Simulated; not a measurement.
**Nudged elastic band run: BFH5N2O**

input.yaml

```yaml
crystal:
  periodic: [false, false, false]
  atoms:
    - { symbol: B, position_ang: [-0.419963, -0.146588, -0.010292] }
    - { symbol: F, position_ang: [-0.925334, -0.4346, 1.231853] }
    - { symbol: "N", position_ang: [0.934533, 0.219024, -0.0741] }
    - { symbol: H, position_ang: [1.421212, 0.451769, -0.925654] }
    - { symbol: H, position_ang: [1.491669, 0.259917, 0.77292] }
    - { symbol: "N", position_ang: [-1.317131, -0.248975, -1.090784] }
    - { symbol: H, position_ang: [-2.279686, -0.51842, -0.950903] }
    - { symbol: H, position_ang: [-1.070329, -0.062569, -2.050404] }
    - { symbol: O, position_ang: [1.27727, -0.060881, 2.913113] }
    - { symbol: H, position_ang: [0.373361, -0.259777, 2.581351] }
magnetization:
  spin_polarized: true
  initial_magnetization: 1
basis:
  gaussian: { orbitals: def2-SVP }
hamiltonian:
  xc: pbe0
  dispersion: d4
neb:
  order_check: false
  images: 5
  f_tol: 0.05
  max_iterations: 60
  final_atoms:
    - { symbol: B, position_ang: [-0.35436485, -0.12183923, -0.12886036] }
    - { symbol: F, position_ang: [1.11807865, 0.27476107, 2.72631518] }
    - { symbol: "N", position_ang: [0.97293986, 0.27966511, -0.25609982] }
    - { symbol: H, position_ang: [1.56512214, 0.39895998, 0.55571319] }
    - { symbol: H, position_ang: [1.4227526, 0.49662612, -1.13918848] }
    - { symbol: "N", position_ang: [-1.35635832, -0.3266178, -1.07842845] }
    - { symbol: H, position_ang: [-2.28659004, -0.63233635, -0.83436094] }
    - { symbol: H, position_ang: [-1.22532775, -0.17968494, -2.07405713] }
    - { symbol: O, position_ang: [-0.01247167, -0.56497706, 2.78008016] }
    - { symbol: H, position_ang: [-0.35817863, -0.42565691, 1.84598664] }
  initial_path:
    images:
      - { positions_ang: [[-0.419963, -0.146588, -0.010292], [-0.925334, -0.4346, 1.231853], [0.934533, 0.219024, -0.0741], [1.421212, 0.451769, -0.925654], [1.491669, 0.259917, 0.77292], [-1.317131, -0.248975, -1.090784], [-2.279686, -0.51842, -0.950903], [-1.070329, -0.062569, -2.050404], [1.27727, -0.060881, 2.913113], [0.373361, -0.259777, 2.581351]] }
      - { positions_ang: [[-0.28359, -0.09019091, -0.00465151], [-0.63109004, -0.31426786, 1.34568772], [1.06427403, 0.25134302, -0.2910404], [1.59976471, 0.13993637, -0.95494295], [1.52890453, 0.61205498, 0.20307782], [-1.31611751, -0.22458109, -0.99671909], [-2.12730315, -0.71407717, -0.89299295], [-1.27919781, 0.16432734, -1.83277312], [0.8269963, -0.09637377, 2.97546474], [0.10296094, -0.5292709, 2.84598974]] }
      - { positions_ang: [[-0.147217, -0.03379383, 0.00098897], [-0.33684608, -0.19393573, 1.45952244], [1.19401505, 0.28366205, -0.50798079], [1.77831743, -0.17189627, -0.9842319], [1.56614005, 0.96419296, -0.36676436], [-1.31510403, -0.20018718, -0.90265418], [-1.97492029, -0.90973434, -0.8350829], [-1.48806661, 0.39122368, -1.61514223], [0.37672259, -0.13186654, 3.03781648], [-0.16743911, -0.79876481, 3.11062847]] }
      - { positions_ang: [[-0.01084401, 0.02260326, 0.00662946], [-0.04260212, -0.07360359, 1.57335715], [1.32375608, 0.31598107, -0.72492119], [1.95687014, -0.4837289, -1.01352084], [1.60337558, 1.31633094, -0.93660654], [-1.31409054, -0.17579327, -0.80858927], [-1.82253744, -1.10539151, -0.77717285], [-1.69693542, 0.61812002, -1.39751135], [-0.07355111, -0.16735931, 3.10016822], [-0.43783917, -1.06825871, 3.37526721]] }
      - { positions_ang: [[-0.12535095, -0.02554424, -0.03853381], [0.34429147, 0.04251796, 1.95767649], [1.20681734, 0.30387575, -0.5686474], [1.82628747, -0.18949928, -0.49044283], [1.54316792, 1.043096, -1.00413385], [-1.3281798, -0.22606811, -0.89853566], [-1.97722164, -0.94770645, -0.79623555], [-1.53973286, 0.35218504, -1.62302661], [-0.05319129, -0.29989856, 2.9934722], [-0.41128566, -0.85405811, 2.86550702]] }
      - { positions_ang: [[-0.2398579, -0.07369174, -0.08369709], [0.73118506, 0.15863952, 2.34199584], [1.0898786, 0.29177043, -0.41237361], [1.69570481, 0.10473035, 0.03263518], [1.48296026, 0.76986106, -1.07166117], [-1.34226906, -0.27634295, -0.98848205], [-2.13190584, -0.7900214, -0.81529824], [-1.3825303, 0.08625005, -1.84854187], [-0.03283148, -0.43243781, 2.88677618], [-0.38473214, -0.63985751, 2.35574683]] }
      - { positions_ang: [[-0.35436485, -0.12183923, -0.12886036], [1.11807865, 0.27476107, 2.72631518], [0.97293986, 0.27966511, -0.25609982], [1.56512214, 0.39895998, 0.55571319], [1.4227526, 0.49662612, -1.13918848], [-1.35635832, -0.3266178, -1.07842845], [-2.28659004, -0.63233635, -0.83436094], [-1.22532775, -0.17968494, -2.07405713], [-0.01247167, -0.56497706, 2.78008016], [-0.35817863, -0.42565691, 1.84598664]] }
```

Command:

```bash
$ dft run input.yaml --threads 4 --pin off --max-ram 5120MiB --backend cpu --events-out ev --progress --plain --runs-dir out
```

Output, in part (warnings, iteration lines):

```
NEB end point (image 0): max|allowed force component| = 8.708e-3 eV/Å (the criterion of neb.relax_end_points is 1.000e-2)
NEB end point (image 6): max|allowed force component| = 2.588e-2 eV/Å (the criterion of neb.relax_end_points is 1.000e-2)
NEB iter   1: max|band force component| = 5.026e1 eV/Å  barrier→ = 16.7317 eV  barrier← = 11.7145 eV  Δτ_max = 0.2000 Å  (413 SCF iters)
NEB iter   2: max|band force component| = 5.692e0 eV/Å  barrier→ = 6.4973 eV  barrier← = 1.4801 eV  Δτ_max = 0.2000 Å  (240 SCF iters)
NEB iter   3: max|band force component| = 2.421e0 eV/Å  barrier→ = 5.7560 eV  barrier← = 0.7388 eV  Δτ_max = 0.1989 Å  (282 SCF iters)
NEB iter   4: max|band force component| = 1.042e0 eV/Å  barrier→ = 5.4945 eV  barrier← = 0.4773 eV  Δτ_max = 0.2000 Å  (327 SCF iters)
NEB iter   5: max|band force component| = 9.269e-1 eV/Å  barrier→ = 5.4453 eV  barrier← = 0.4280 eV  Δτ_max = 0.2000 Å  (349 SCF iters)
NEB iter   6: max|band force component| = 9.170e-1 eV/Å  barrier→ = 5.4381 eV  barrier← = 0.4209 eV  Δτ_max = 0.1006 Å  (389 SCF iters)
NEB iter   7: max|band force component| = 7.248e-1 eV/Å  barrier→ = 5.4393 eV  barrier← = 0.4221 eV  Δτ_max = 0.0988 Å  (348 SCF iters)
NEB iter   8: max|band force component| = 3.703e-1 eV/Å  barrier→ = 5.4413 eV  barrier← = 0.4241 eV  CI = image 4  Δτ_max = 0.0998 Å  (343 SCF iters)
NEB iter   9: max|band force component| = 3.222e-1 eV/Å  barrier→ = 5.4456 eV  barrier← = 0.4284 eV  CI = image 4  Δτ_max = 0.1003 Å  (266 SCF iters)
NEB iter  10: max|band force component| = 6.545e-1 eV/Å  barrier→ = 5.4495 eV  barrier← = 0.4323 eV  CI = image 4  Δτ_max = 0.0501 Å  (439 SCF iters)
NEB iter  11: max|band force component| = 2.989e-1 eV/Å  barrier→ = 5.4507 eV  barrier← = 0.4334 eV  CI = image 4  Δτ_max = 0.1000 Å  (442 SCF iters)
NEB iter  12: max|band force component| = 2.270e-1 eV/Å  barrier→ = 5.4507 eV  barrier← = 0.4335 eV  CI = image 4  Δτ_max = 0.1973 Å  (421 SCF iters)
NEB iter  13: max|band force component| = 2.882e-1 eV/Å  barrier→ = 5.4469 eV  barrier← = 0.4297 eV  CI = image 4  Δτ_max = 0.1003 Å  (522 SCF iters)
NEB iter  14: max|band force component| = 3.096e-1 eV/Å  barrier→ = 5.4418 eV  barrier← = 0.4245 eV  CI = image 4  Δτ_max = 0.0503 Å  (501 SCF iters)
NEB iter  15: max|band force component| = 1.982e-1 eV/Å  barrier→ = 5.4422 eV  barrier← = 0.4249 eV  CI = image 4  Δτ_max = 0.0503 Å  (465 SCF iters)
NEB iter  16: max|band force component| = 1.888e-1 eV/Å  barrier→ = 5.4421 eV  barrier← = 0.4248 eV  CI = image 4  Δτ_max = 0.0503 Å  (491 SCF iters)
NEB iter  17: max|band force component| = 1.903e-1 eV/Å  barrier→ = 5.4421 eV  barrier← = 0.4249 eV  CI = image 4  Δτ_max = 0.1005 Å  (479 SCF iters)
NEB iter  18: max|band force component| = 1.528e-1 eV/Å  barrier→ = 5.4424 eV  barrier← = 0.4252 eV  CI = image 4  Δτ_max = 0.1003 Å  (464 SCF iters)
NEB iter  19: max|band force component| = 1.904e-1 eV/Å  barrier→ = 5.4452 eV  barrier← = 0.4280 eV  CI = image 4  Δτ_max = 0.0504 Å  (466 SCF iters)
NEB iter  20: max|band force component| = 2.108e-1 eV/Å  barrier→ = 5.4466 eV  barrier← = 0.4293 eV  CI = image 4  Δτ_max = 0.1014 Å  (483 SCF iters)
NEB iter  21: max|band force component| = 2.402e-1 eV/Å  barrier→ = 5.4490 eV  barrier← = 0.4318 eV  CI = image 4  Δτ_max = 0.1010 Å  (423 SCF iters)
NEB iter  22: max|band force component| = 2.566e-1 eV/Å  barrier→ = 5.4453 eV  barrier← = 0.4281 eV  CI = image 4  Δτ_max = 0.1010 Å  (467 SCF iters)
NEB iter  23: max|band force component| = 2.324e-1 eV/Å  barrier→ = 5.4488 eV  barrier← = 0.4316 eV  CI = image 4  Δτ_max = 0.0502 Å  (396 SCF iters)
NEB iter  24: max|band force component| = 1.962e-1 eV/Å  barrier→ = 5.4467 eV  barrier← = 0.4294 eV  CI = image 4  Δτ_max = 0.0503 Å  (401 SCF iters)
NEB iter  25: max|band force component| = 2.342e-1 eV/Å  barrier→ = 5.4449 eV  barrier← = 0.4276 eV  CI = image 4  Δτ_max = 0.0251 Å  (400 SCF iters)
NEB iter  26: max|band force component| = 1.680e-1 eV/Å  barrier→ = 5.4439 eV  barrier← = 0.4266 eV  CI = image 4  Δτ_max = 0.0502 Å  (355 SCF iters)
NEB iter  27: max|band force component| = 1.754e-1 eV/Å  barrier→ = 5.4422 eV  barrier← = 0.4250 eV  CI = image 4  Δτ_max = 0.0501 Å  (398 SCF iters)
NEB iter  28: max|band force component| = 1.629e-1 eV/Å  barrier→ = 5.4398 eV  barrier← = 0.4226 eV  CI = image 4  Δτ_max = 0.0501 Å  (399 SCF iters)
NEB iter  29: max|band force component| = 1.714e-1 eV/Å  barrier→ = 5.4377 eV  barrier← = 0.4205 eV  CI = image 4  Δτ_max = 0.1003 Å  (402 SCF iters)
NEB iter  30: max|band force component| = 1.698e-1 eV/Å  barrier→ = 5.4339 eV  barrier← = 0.4167 eV  CI = image 4  Δτ_max = 0.2000 Å  (388 SCF iters)
NEB iter  31: max|band force component| = 2.037e-1 eV/Å  barrier→ = 5.4361 eV  barrier← = 0.4189 eV  CI = image 4  Δτ_max = 0.1003 Å  (349 SCF iters)
NEB iter  32: max|band force component| = 2.838e-1 eV/Å  barrier→ = 5.4357 eV  barrier← = 0.4185 eV  CI = image 4  Δτ_max = 0.1002 Å  (388 SCF iters)
NEB iter  33: max|band force component| = 2.553e-1 eV/Å  barrier→ = 5.4306 eV  barrier← = 0.4134 eV  CI = image 4  Δτ_max = 0.2000 Å  (385 SCF iters)
NEB iter  34: max|band force component| = 2.201e-1 eV/Å  barrier→ = 5.4244 eV  barrier← = 0.4072 eV  CI = image 4  Δτ_max = 0.2000 Å  (337 SCF iters)
NEB iter  35: max|band force component| = 3.603e-1 eV/Å  barrier→ = 5.4338 eV  barrier← = 0.4166 eV  CI = image 4  Δτ_max = 0.1005 Å  (350 SCF iters)
NEB iter  36: max|band force component| = 2.265e-1 eV/Å  barrier→ = 5.4282 eV  barrier← = 0.4109 eV  CI = image 4  Δτ_max = 0.1003 Å  (344 SCF iters)
NEB iter  37: max|band force component| = 1.631e-1 eV/Å  barrier→ = 5.4223 eV  barrier← = 0.4051 eV  CI = image 4  Δτ_max = 0.1003 Å  (345 SCF iters)
NEB iter  38: max|band force component| = 2.124e-1 eV/Å  barrier→ = 5.4199 eV  barrier← = 0.4027 eV  CI = image 4  Δτ_max = 0.1003 Å  (389 SCF iters)
NEB iter  39: max|band force component| = 2.453e-1 eV/Å  barrier→ = 5.4155 eV  barrier← = 0.3982 eV  CI = image 4  Δτ_max = 0.0996 Å  (351 SCF iters)
NEB iter  40: max|band force component| = 2.662e-1 eV/Å  barrier→ = 5.4103 eV  barrier← = 0.3930 eV  CI = image 4  Δτ_max = 0.1953 Å  (394 SCF iters)
NEB iter  41: max|band force component| = 3.024e-1 eV/Å  barrier→ = 5.3937 eV  barrier← = 0.3765 eV  CI = image 4  Δτ_max = 0.1008 Å  (308 SCF iters)
NEB iter  42: max|band force component| = 2.913e-1 eV/Å  barrier→ = 5.3818 eV  barrier← = 0.3646 eV  CI = image 4  Δτ_max = 0.0999 Å  (323 SCF iters)
NEB iter  43: max|band force component| = 6.162e-1 eV/Å  barrier→ = 5.3692 eV  barrier← = 0.3519 eV  CI = image 4  Δτ_max = 0.0501 Å  (318 SCF iters)
NEB iter  44: max|band force component| = 2.783e-1 eV/Å  barrier→ = 5.3632 eV  barrier← = 0.3460 eV  CI = image 4  Δτ_max = 0.1004 Å  (328 SCF iters)
NEB iter  45: max|band force component| = 3.751e-1 eV/Å  barrier→ = 5.3734 eV  barrier← = 0.3562 eV  CI = image 4  Δτ_max = 0.0500 Å  (375 SCF iters)
NEB iter  46: max|band force component| = 3.339e-1 eV/Å  barrier→ = 5.3677 eV  barrier← = 0.3505 eV  CI = image 4  Δτ_max = 0.1005 Å  (335 SCF iters)
NEB iter  47: max|band force component| = 3.062e-1 eV/Å  barrier→ = 5.3563 eV  barrier← = 0.3391 eV  CI = image 4  Δτ_max = 0.1995 Å  (363 SCF iters)
NEB iter  48: max|band force component| = 3.964e-1 eV/Å  barrier→ = 5.3374 eV  barrier← = 0.3202 eV  CI = image 4  Δτ_max = 0.2000 Å  (351 SCF iters)
NEB iter  49: max|band force component| = 3.737e-1 eV/Å  barrier→ = 5.3251 eV  barrier← = 0.3078 eV  CI = image 4  Δτ_max = 0.1997 Å  (369 SCF iters)
NEB iter  50: max|band force component| = 4.030e-1 eV/Å  barrier→ = 5.3327 eV  barrier← = 0.3155 eV  CI = image 4  Δτ_max = 0.1977 Å  (348 SCF iters)
NEB iter  51: max|band force component| = 4.311e-1 eV/Å  barrier→ = 5.3442 eV  barrier← = 0.3269 eV  CI = image 4  Δτ_max = 0.2000 Å  (395 SCF iters)
NEB iter  52: max|band force component| = 3.947e-1 eV/Å  barrier→ = 5.3411 eV  barrier← = 0.3239 eV  CI = image 4  Δτ_max = 0.1565 Å  (355 SCF iters)
NEB iter  53: max|band force component| = 3.914e-1 eV/Å  barrier→ = 5.3312 eV  barrier← = 0.3140 eV  CI = image 4  Δτ_max = 0.1751 Å  (388 SCF iters)
NEB iter  54: max|band force component| = 2.547e-1 eV/Å  barrier→ = 5.3294 eV  barrier← = 0.3122 eV  CI = image 4  Δτ_max = 0.1971 Å  (342 SCF iters)
NEB iter  55: max|band force component| = 3.029e-1 eV/Å  barrier→ = 5.3286 eV  barrier← = 0.3114 eV  CI = image 4  Δτ_max = 0.1002 Å  (351 SCF iters)
NEB iter  56: max|band force component| = 3.584e-1 eV/Å  barrier→ = 5.3278 eV  barrier← = 0.3106 eV  CI = image 4  Δτ_max = 0.0501 Å  (391 SCF iters)
NEB iter  57: max|band force component| = 2.831e-1 eV/Å  barrier→ = 5.3275 eV  barrier← = 0.3102 eV  CI = image 4  Δτ_max = 0.0501 Å  (389 SCF iters)
NEB iter  58: max|band force component| = 1.544e-1 eV/Å  barrier→ = 5.3270 eV  barrier← = 0.3098 eV  CI = image 4  Δτ_max = 0.0500 Å  (388 SCF iters)
NEB iter  59: max|band force component| = 1.598e-1 eV/Å  barrier→ = 5.3269 eV  barrier← = 0.3097 eV  CI = image 4  Δτ_max = 0.0250 Å  (383 SCF iters)
NEB iter  60: max|band force component| = 1.326e-1 eV/Å  barrier→ = 5.3269 eV  barrier← = 0.3097 eV  CI = image 4  Δτ_max = 0.0250 Å  (404 SCF iters)
Error: NEB band did not converge after 60 iterations: max|band force component| = 1.33e-1 eV/Å (threshold 5.0e-2); raise `neb.max_iterations` in a new run, which can start from the last band evaluated (`neb.initial_path`, with `crystal.atoms` and `neb.final_atoms` set to its first and last images), …
```

The run ended unconverged. The band didn't meet its force threshold, so its energies are provisional: the largest band force was still 0.13 eV/Å, and over the last iterations the top stayed at 5.33 eV. Neighbouring images lie up to 3.3 Å apart, so the band is torn or far too coarse.

Final band (atoms are numbered from 1 in the order of the input):

```
image  path coordinate (Å)  energy (eV)  B1–F2 (Å)  F2–O9 (Å)
    0                 0.00         0.00       1.37       2.80
    1                 3.28         0.11       1.37       2.78
    2                 6.56         0.12       1.37       2.80
    3                 9.85         0.73       1.36       2.50
    4                13.13         5.33       3.57       1.41
    5                16.11         5.19       3.33       1.40
    6                19.10         5.02       3.24       1.41
```

Time of the run: 16 min on 4 threads of Arm Neoverse V1, with other jobs on the host, peak memory 0.35 GiB.
